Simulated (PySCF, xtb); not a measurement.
Ga(NMe2)2 (C4H12GaN2), SMILES C[N](C)[Ga+][N](C)C, charge +1. The values are those of a single conformer.

Harmonic wavenumbers (cm⁻¹) from GFN2-xTB run with xtb at its own minimum, in rising order: 19, 24, 33, 153, 167, 175, 216, 217, 226, 242, 259, 346, 373, 437, 448, 922, 926, 986, 986, 1032, 1032, 1056, 1077, 1167, 1169, 1192, 1195, 1378, 1378, 1387, 1388, 1410, 1411, 1426, 1427, 1428, 1429, 1449, 1450, 2893, 2893, 2895, 2895, 2941, 2941, 2949, 2949, 2955, 2956, 2964, 2964.

Problem. What does PBE-D3(BJ)/def2-SVP in PySCF give at its own minimum? (The exact figures need the calculation; the answer reports its results.)

Solution. 41, 41, 66, 103, 103, 194, 195, 242, 242, 263, 263, 274, 339, 536, 653, 958, 972, 1034, 1034, 1056, 1063, 1094, 1094, 1172, 1172, 1245, 1264, 1381, 1381, 1389, 1390, 1399, 1399, 1405, 1405, 1420, 1420, 1442, 1443, 2954, 2954, 2955, 2955, 3037, 3037, 3044, 3044, 3074, 3075, 3076, 3076. Paired by order, the mean absolute difference is 45 cm⁻¹ and the zero-point energies are 97.5 and 99.9 kcal/mol.
